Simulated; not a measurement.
Results of a calculation; reference values are marked as such.
Problem. These are the eigenvalues of the occupied orbitals of an atom or ion with whole-number occupations (hartree). Level of theory: Dirac Kohn-Sham, PBE, spin-unpolarised, spherical densities, finite nucleus; Fermi nuclear charge, rms radius of each element as measured or else 0.836 A^(1/3) + 0.57 fm (a radial shooting solver on a logarithmic mesh with Libxc functionals).

1s1/2: -3818.442
2s1/2: -701.2269
2p1/2: -675.6922
2p3/2: -562.6891
3s1/2: -174.0420
3p1/2: -162.3354
3p3/2: -136.6136
3d3/2: -117.5819
3d5/2: -112.2470
4s1/2: -42.81968
4p1/2: -37.59817
4p3/2: -31.05048
4d3/2: -22.59637
4d5/2: -21.37984
4f5/2: -10.31465
4f7/2: -10.01219
5s1/2: -9.03484
5p1/2: -7.09077
5p3/2: -5.65551
5d3/2: -2.82832
5d5/2: -2.62476
6s1/2: -1.46420
6p1/2: -0.95434
6p3/2: -0.75035
5f5/2: -0.08476

Which element is it, and in what charge state? The configuration may be excited. Open shells, if any, fill j = l - 1/2 first.

Solution. Z = 88, radium, charge +1: Ra+ in [Rn] 5f1. The list shows which subshells hold electrons but not how many an open one holds; the 1s level, -3818.4 hartree, gives Z - s = 87.4 by -(Z - s)^2/2, which with screening and relativity narrows Z to a few neighbours, and the depths of the outer levels then fix element, charge and occupations together.

The calculation behind this took 0.23 s of wall time on one thread (processor not recorded).
